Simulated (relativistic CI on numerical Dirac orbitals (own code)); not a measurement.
# Electric-dipole lines of Cf⁴⁷⁺

Method of calculation: Dirac-Coulomb-Breit CI, KLI orbitals optimised for each configuration, QED by a radiative potential, unscaled Slater integrals (own radial code, finite nucleus).

Configuration list (outside the closed core [Ar] 3d10 4p6 4d10): 4s2 4f5, 4s2 4f4 5s, 4s2 4f4 5p, 4s2 4f3 5s2, 4s 4f6, 4s2 4f3 5s 5p, 4s2 4f3 5p2, 4s2 4f4 6s. Levels of other configurations are missing.

| λ vac (Å) | Lower | Upper | A (s⁻¹) | E lower (eV) | E upper (eV) |
| --- | --- | --- | --- | --- | --- |
| 29.527 | 4s2 4f5 6H°_9/2 [15] | 4s2 4f4 5s 6I_7/2 [199] | 3.28e+05 | 35.422 | 455.328 |
| 29.750 | 4s2 4f5 2G°_7/2 [22] | 4s2 4f4 5s 6I_7/2 [199] | 9.04e+04 | 38.575 | 455.328 |
| 29.878 | 4s2 4f5 6F°_9/2 [26] | 4s2 4f4 5s 4I_9/2 [200] | 1.15e+05 | 42.014 | 456.976 |
| 30.055 | 4s2 4f5 4H°_9/2 [30] | 4s2 4f4 5s 6I_7/2 [199] | 2.41e+06 | 42.798 | 455.328 |
| 30.159 | 4s2 4f5 4F°_9/2 [38] | 4s2 4f4 5s 4I_9/2 [200] | 2.95e+04 | 45.871 | 456.976 |
| 30.692 | 4s2 4f5 4G°_7/2 [49] | 4s2 4f4 5s 6I_7/2 [199] | 2.78e+05 | 51.368 | 455.328 |
| 31.000 | 4s2 4f5 4G°_9/2 [54] | 4s2 4f4 5s 6I_7/2 [199] | 4.67e+05 | 55.374 | 455.328 |
| 31.178 | 4s2 4f5 2G°_9/2 [63] | 4s2 4f4 5s 4I_9/2 [200] | 2.22e+04 | 59.305 | 456.976 |
| 31.463 | 4s2 4f5 4H°_11/2 [75] | 4s2 4f4 5s 4I_9/2 [200] | 8.37e+04 | 62.912 | 456.976 |
| 32.055 | 4s2 4f5 4F°_7/2 [97] | 4s2 4f4 5s 6I_7/2 [199] | 1.24e+05 | 68.544 | 455.328 |
| 32.254 | 4s2 4f5 2G°_9/2 [105] | 4s2 4f4 5s 6I_7/2 [199] | 2.29e+04 | 70.929 | 455.328 |
| 32.375 | 4s2 4f5 2H°_9/2 [109] | 4s2 4f4 5s 6I_7/2 [199] | 1.95e+05 | 72.365 | 455.328 |
| 32.680 | 4s2 4f5 2H°_9/2 [117] | 4s2 4f4 5s 6I_7/2 [199] | 2.54e+04 | 75.941 | 455.328 |
| 33.113 | 4s2 4f5 4G°_7/2 [132] | 4s2 4f4 5s 6I_7/2 [199] | 1.22e+04 | 80.896 | 455.328 |
| 33.229 | 4s2 4f5 2H°_11/2 [142] | 4s2 4f4 5s 4I_9/2 [200] | 1.92e+04 | 83.857 | 456.976 |
| 34.078 | 4s2 4f5 2H°_11/2 [163] | 4s2 4f4 5s 4I_9/2 [200] | 1.56e+04 | 93.151 | 456.976 |
| 34.207 | 4s2 4f5 2F°_5/2 [161] | 4s2 4f4 5s 6I_7/2 [199] | 2.13e+04 | 92.877 | 455.328 |
| 34.314 | 4s2 4f5 2F°_5/2 [165] | 4s2 4f4 5s 6I_7/2 [199] | 8.44e+04 | 94.010 | 455.328 |
| 34.402 | 4s2 4f5 2H°_11/2 [170] | 4s2 4f4 5s 4I_9/2 [200] | 2.03e+04 | 96.582 | 456.976 |
| 35.387 | 4s2 4f5 2F°_5/2 [182] | 4s2 4f4 5s 6I_7/2 [199] | 3.02e+04 | 104.967 | 455.328 |

Terms are leading LS components. Brackets give the number of a level in order of energy, since labels repeat. The list gives strong lines, with weight on those to low levels, without lines whose two gauges differ by over a factor of 2.5, among the lowest 200 of 2907 levels, so that lines to higher ones, which can be the strongest, are missing. Levels whose partners in the same complex of configurations lie outside the list can be far off, and so can their lines. Rates are taken at the computed energies, electric ones in the length gauge.

At this charge energies of transitions that change n are usually good to better than 1 %, and those within a shell (Δn = 0) to a few per cent.

LS names give the leading component of a level, which can be under half, so a name can repeat, a term be missing and a line seem to break the LS rules.

Time and hardware: the run behind this took 1.9 s (wall time) on one thread (processor not recorded).
